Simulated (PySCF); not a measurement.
Level of theory: core-valence-separated Tamm–Dancoff BHandHLYP/aug-pcX-1 (pcseg-1 on H, def2-SVPD on Si) in PySCF, non-relativistic, gas phase, PBE0-D3(BJ)/def2-SVP geometry. BHandHLYP without relativity tends to put these K edges a few eV too low, so spacings mean more than positions.

Main lines of an unknown, eV (oscillator strength): C K: 285.3 (0.008), 285.6 (0.017), 285.7 (0.017), 285.9 (0.019), 286.3 (0.016); F K: 685.0 (0.027), 685.4 (0.029), 686.4 (0.006), 686.5 (0.006), 687.0 (0.004). Listed: the first five lines at most of each edge with a tenth or more of its strongest line's intensity; roots within 0.03 eV on the same or equivalent atoms are summed. Only the lowest roots were sought, and the top ones are left out.

Task: Which candidate gives them?
A. `F[C@@H]1CC[SiH2][C@@H]1F`
B. `C[C@@]1(C(F)F)C[SiH2]1`
C. `FC(F)C[C@H]1C[SiH2]1`

Result: A. 

- `F[C@@H]1CC[SiH2][C@@H]1F`: C K: 285.3 (0.008), 285.6 (0.017), 285.7 (0.017), 285.9 (0.019), 286.3 (0.016); F K: 685.0 (0.027), 685.4 (0.029), 686.4 (0.006), 686.5 (0.006), 687.0 (0.004). First C line listed at 285.3 eV, hole on the sp3 carbon bound to silicon; first F line listed at 685.0 eV, hole on the alkyl fluorine.
- `C[C@@]1(C(F)F)C[SiH2]1`: C K: 284.7 (0.031), 285.0 (0.036), 285.6 (0.011), 285.9 (0.016), 286.0 (0.009); F K: 686.1 (0.023), 686.5 (0.018), 686.9 (0.008), 687.0 (0.017), 687.3 (0.003). First C line listed at 284.7 eV, hole on the sp3 carbon bound to silicon; first F line listed at 686.1 eV, hole on the fluorine of a CF2 group.
- `FC(F)C[C@H]1C[SiH2]1`: C K: 284.8 (0.028), 285.1 (0.034), 285.6 (0.014), 285.7 (0.021), 285.9 (0.022); F K: 686.5 (0.021), 686.6 (0.021), 687.0 (0.015), 687.0 (0.014), 687.5 (0.004). First C line listed at 284.8 eV, hole on the sp3 carbon bound to silicon; first F line listed at 686.5 eV, hole on the fluorine of a CF2 group.

One conformer each; other structures than these candidates weren't tested.

Run times: 3 timed runs behind this (inputs of 15 atoms) needed 33 to 48 s of wall time each, on one thread of Arm Neoverse N1 or Intel Xeon Platinum 8581C. The hosts were shared with other jobs.
